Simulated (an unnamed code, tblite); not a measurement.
Two members of one family (Tetraethynylporphyrin complexes), computed with the unnamed code in the gas phase; def2 core potentials for Ru, no spin–orbit coupling. HOMO and LUMO are taken over both spins. Binding counts from free atoms in the multiplicity of their measured ground term, without zero-point energy. Singlets are spin-restricted. Names give formal oxidation states. The structures are stationary points that may keep the symmetry of their start. Remarks come from the PBE and PBE0 runs and from stability tests at other levels; not every state was tested. HOMO above LUMO (over both spins in singlets and doublets, within one spin in higher multiplets; at PBE or PBE0), or a gap under 0.15 eV within one spin, warns that the state may not be the lowest or that an electron is smeared out.

First: MnCl tetraethynylporphyrin (quintet, charge 0, PBE-D4/def2-SVP geometry).

```xyz
46

C    -5.5144   -0.2530   -2.6332
C    -4.4075   -0.2164   -2.1056
C    -3.1200   -0.1739   -1.4938
C    -2.0029    0.0981   -2.3128
C    -2.0948    0.3227   -3.7331
C    -0.8192    0.5529   -4.1780
C     0.0402    0.4671   -3.0251
N    -0.6914    0.1767   -1.8928
C     1.4396    0.6480   -3.0824
C     2.0275    0.9482   -4.3472
C     2.5312    1.2068   -5.4352
C     2.2887    0.5496   -1.9584
C     3.7178    0.7203   -2.0250
C     4.1923    0.5552   -0.7500
C     3.0484    0.2856    0.0839
N     1.8914    0.2736   -0.6676
C     3.1345    0.0602    1.4753
C     4.4212    0.1159    2.0872
C     5.5276    0.1627    2.6145
C     2.0171   -0.2178    2.2934
C     2.1123   -0.4609    3.7104
C     0.8365   -0.6901    4.1555
C    -0.0264   -0.5847    3.0051
N     0.7067   -0.3060    1.8707
C    -1.4264   -0.7588    3.0645
C    -2.0174   -1.0425    4.3314
C    -2.5269   -1.2886    5.4202
C    -2.2734   -0.6701    1.9387
C    -3.7009   -0.8625    2.0017
C    -4.1745   -0.6981    0.7254
C    -3.0328   -0.4081   -0.1039
N    -1.8751   -0.4038    0.6453
H    -6.4897   -0.2815   -3.0995
H    -3.0302    0.3016   -4.3028
H    -0.4712    0.7632   -5.1947
H     2.9737    1.4378   -6.3939
H     4.2728    0.9364   -2.9444
H     5.2239    0.6061   -0.3864
H     6.5025    0.2067    3.0791
H     3.0484   -0.4546    4.2777
H     0.4902   -0.9141    5.1698
H    -2.9760   -1.5011    6.3797
H    -4.2531   -1.0950    2.9171
H    -5.2038   -0.7667    0.3598
Mn   -0.0256    0.2142    0.0377
Cl   -0.2910    2.4387    0.4218
```

| level | HOMO (eV) | LUMO (eV) | gap (eV) | binding per atom (eV) |
| --- | --- | --- | --- | --- |
| PBE-D4/def2-SVP | -4.49 | -3.74 | 0.75 | 5.90 |
| PBE0-D4/def2-SVP | -5.71 | -3.27 | 2.44 | 5.70 |

Metal–donor distances: 4 × N 2.04 Å, 1 × Cl 2.27 Å. The relaxed triplet lies at 0.33 eV (BLYP-D4/def2-TZVP) to 0.78 eV (r2SCAN-D4/def2-TZVP) from the quintet. Remarks: spin-contaminated (⟨S²⟩ up to 2.37) (triplet).

Second: RuCO tetraethynylporphyrin (singlet, charge 0, PBE-D4/def2-SVP geometry).

Cartesian coordinates in Å:
```
C -3.637 1.476 4.705
C -2.900 1.179 3.770
C -2.042 0.832 2.682
C -1.994 -0.529 2.296
C -2.738 -1.586 2.942
C -2.420 -2.751 2.288
C -1.483 -2.403 1.247
N -1.229 -1.046 1.269
C -0.906 -3.333 0.348
C -1.297 -4.701 0.476
C -1.632 -5.876 0.586
C 0.043 -3.017 -0.655
C 0.650 -3.984 -1.538
C 1.509 -3.293 -2.354
C 1.426 -1.904 -1.968
N 0.532 -1.754 -0.926
C 2.171 -0.861 -2.569
C 3.045 -1.210 -3.643
C 3.797 -1.511 -4.566
C 2.131 0.501 -2.178
C 2.928 1.545 -2.775
C 2.612 2.709 -2.122
C 1.622 2.374 -1.125
N 1.345 1.021 -1.168
C 1.039 3.305 -0.231
C 1.449 4.669 -0.342
C 1.802 5.839 -0.436
C 0.096 2.986 0.776
C -0.460 3.943 1.704
C -1.321 3.252 2.518
C -1.291 1.874 2.086
N -0.417 1.729 1.027
H -4.287 1.738 5.527
H -3.410 -1.441 3.793
H -2.774 -3.766 2.491
H -1.928 -6.911 0.682
H 0.441 -5.059 -1.518
H 2.158 -3.678 -3.148
H 4.457 -1.776 -5.378
H 3.644 1.390 -3.589
H 3.013 3.715 -2.283
H 2.113 6.872 -0.521
H -0.206 5.009 1.723
H -1.926 3.627 3.349
Ru -0.072 0.016 -0.063
C -1.391 0.301 -1.213
O -2.262 0.490 -1.974
```

Problem. Estimate the same table for the second.

Solution. 
```json
{"level": "PBE-D4/def2-SVP", "HOMO (eV)": "-5.17", "LUMO (eV)": "-3.42", "gap (eV)": "1.75", "binding per atom (eV)": "6.04"}
{"level": "PBE0-D4/def2-SVP", "HOMO (eV)": "-5.87", "LUMO (eV)": "-2.98", "gap (eV)": "2.89", "binding per atom (eV)": "5.83"}
```

Metal–donor distances: 4 × N 2.06 Å, 1 × C 1.77 Å. The relaxed triplet lies at 1.53 eV (r2SCAN-D4/def2-SVP) to 1.71 eV (ωB97M-V/def2-SVP) from the singlet. Remarks: restricted SCF unstable in HF, gap within one spin near zero at PBE or PBE0 (triplet).

Time and hardware: timed runs on AMD EPYC 7R13. Of these: PBE-D4/def2-SVP single point in the unnamed code (4 runs, 46 to 47 atoms), 10 to 24 s each on one NVIDIA H100 GPU, with 2 to 4 threads; r2SCAN-D4/def2-SVP single point in the unnamed code (4 runs, 47 atoms), 14 to 29 s each on one NVIDIA H100 GPU, with 2 threads; B97M-V/def2-SVP single point in the unnamed code (4 runs, 47 atoms), 18 to 29 s each on one NVIDIA H100 GPU, with 2 threads; BLYP-D4/def2-TZVP single point in the unnamed code (2 runs, 46 atoms), 19 to 30 s each on one NVIDIA H100 GPU, with 4 threads; wB97M-V/def2-SVP single point in the unnamed code (4 runs, 47 atoms), 15 to 44 s each on one NVIDIA H100 GPU, with 2 threads; PBE-D4/def2-SVP relaxation in the unnamed code (2 runs, 46 to 47 atoms), 58 to 65 s each on one NVIDIA H100 GPU, with 2 to 4 threads. This isn't a like-for-like benchmark. The hosts and some GPUs were shared, so the times are rough. The unnamed code was a development build.
